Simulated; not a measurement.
Program: an electronic-structure code.

Input:

```yaml
crystal:
  periodic: [false, false, false]
  atoms:
    - { symbol: Si, position_ang: [-0.109434, -0.573045, -0.548401] }
    - { symbol: Si, position_ang: [1.1913, 1.375103, -0.420568] }
    - { symbol: C, position_ang: [-1.159486, -0.92631, 0.95669] }
    - { symbol: H, position_ang: [-1.833885, -0.079298, 1.172758] }
    - { symbol: F, position_ang: [-1.078976, -0.466387, -1.851344] }
    - { symbol: F, position_ang: [0.871141, -1.844781, -0.813188] }
    - { symbol: H, position_ang: [0.295682, 2.571741, -0.273278] }
    - { symbol: H, position_ang: [2.088398, 1.312593, 0.782469] }
    - { symbol: H, position_ang: [2.038602, 1.554194, -1.645279] }
    - { symbol: H, position_ang: [-1.777678, -1.82728, 0.79572] }
    - { symbol: H, position_ang: [-0.525564, -1.09653, 1.844521] }
basis:
  gaussian: { orbitals: "6-31G*" }
hamiltonian:
  xc: pbe
  dispersion: d4
neb:
  order_check: false
  images: 7
  f_tol: 0.05
  max_iterations: 8
  final_atoms:
    - { symbol: Si, position_ang: [-0.109434, -0.573045, -0.548401] }
    - { symbol: Si, position_ang: [1.1913, 1.375103, -0.420568] }
    - { symbol: C, position_ang: [-1.159486, -0.92631, 0.95669] }
    - { symbol: H, position_ang: [-1.833885, -0.079298, 1.172758] }
    - { symbol: F, position_ang: [-1.078976, -0.466387, -1.851344] }
    - { symbol: F, position_ang: [0.871141, -1.844781, -0.813188] }
    - { symbol: H, position_ang: [0.295682, 2.571741, -0.273278] }
    - { symbol: H, position_ang: [2.088398, 1.312593, 0.782469] }
    - { symbol: H, position_ang: [2.038602, 1.554194, -1.645279] }
    - { symbol: H, position_ang: [-1.777678, -1.82728, 0.79572] }
    - { symbol: H, position_ang: [-0.525564, -1.09653, 1.844521] }
  initial_path: idpp
```

Command:

```bash
$ dft run input.yaml --threads 2 --pin off --max-ram 3072MiB --backend cpu --events-out ev --progress --plain --runs-dir out
```

Q: Does this input run?

A: The program refused the input.

```
Error: invalid value for `neb.final_atoms`: is identical to crystal.atoms — the two endpoints must differ for a path to exist
```

Timing: the PBE-D4/6-31G* path search behind this (11 atoms in its input) lasted 0.02 s of wall time on 2 threads of Intel Xeon at 2.8 GHz (Skylake/Cascade Lake). The host was shared with other jobs. The program was a development build.
